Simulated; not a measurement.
Species: the protactinium ion Pa+. Configuration: [Rn] 5f2 6d1 7p1 (not the ground configuration).

Calculated with a radial shooting solver on a logarithmic mesh with Libxc functionals: scalar-relativistic Kohn-Sham, PBE, spin-polarised, spherical densities, finite nucleus; open shells are filled with parallel spins first (spin-orbit coupling, left out, can overturn this in heavy ions); Fermi nuclear charge, rms radius 5.6995 fm.

Energy parts (eV):
part                       energy
total                  -739884.36
kinetic                 865179.90
electron-nucleus      -1867909.97
Hartree                 275426.41
exchange-correlation    -12580.69

Orbitals (lengths in bohr, moments of r in powers of bohr; <r^-3> diverges for s and p1/2):
| orbital | occ. | eigenvalue (eV) | <r^-3> | <r^2> |
|---|---|---|---|---|
| 1s up | 1 | -112895.6 | - | 0.0002701 |
| 1s down | 1 | -112895.6 | - | 0.0002701 |
| 2s up | 1 | -21028.72 | - | 0.004041 |
| 2s down | 1 | -21028.70 | - | 0.004041 |
| 2p up | 3 | -17548.67 | 45340 | 0.003591 |
| 2p down | 3 | -17548.66 | 45340 | 0.003591 |
| 3s up | 1 | -5294.496 | - | 0.02588 |
| 3s down | 1 | -5294.338 | - | 0.02588 |
| 3p up | 3 | -4325.052 | 10950 | 0.02763 |
| 3p down | 3 | -4324.888 | 10950 | 0.02762 |
| 3d up | 5 | -3466.687 | 1229 | 0.02299 |
| 3d down | 5 | -3466.555 | 1229 | 0.02299 |
| 4s up | 1 | -1344.183 | - | 0.1199 |
| 4s down | 1 | -1344.068 | - | 0.1199 |
| 4p up | 3 | -1027.150 | 2860 | 0.1395 |
| 4p down | 3 | -1027.053 | 2860 | 0.1395 |
| 4d up | 5 | -702.2398 | 291.9 | 0.1526 |
| 4d down | 5 | -702.1338 | 291.8 | 0.1526 |
| 4f up | 7 | -356.0997 | 64.74 | 0.1539 |
| 4f down | 7 | -355.9373 | 64.74 | 0.1538 |
| 5s up | 1 | -301.5822 | - | 0.5206 |
| 5s down | 1 | -301.0165 | - | 0.5196 |
| 5p up | 3 | -204.4059 | 663.0 | 0.6625 |
| 5p down | 3 | -203.6467 | 665.4 | 0.6608 |
| 5d up | 5 | -100.7001 | 54.48 | 0.9354 |
| 5d down | 5 | -99.7031 | 54.80 | 0.9318 |
| 5f up | 2 | -10.0163 | 4.726 | 3.039 |
| 5f down | 0 | -8.6906 | 4.778 | 3.026 |
| 6s up | 1 | -53.3752 | - | 2.545 |
| 6s down | 1 | -51.9954 | - | 2.543 |
| 6p up | 3 | -30.1466 | 106.7 | 3.856 |
| 6p down | 3 | -28.7672 | 106.5 | 3.859 |
| 6d up | 1 | -9.2677 | 4.383 | 9.920 |
| 6d down | 0 | -7.9462 | 4.360 | 9.805 |
| 7p up | 1 | -6.2834 | 12.67 | 27.15 |

The highest occupied level is 7p up at -6.283 eV. The configuration is held as typed, so some empty levels lie below it. The electron density at the nucleus is 6.298e+06 e/bohr^3 (large components only). Spin moment in Bohr magnetons: 4.

Cost: the run behind this took 0.28 s of wall time on one thread (processor not recorded).
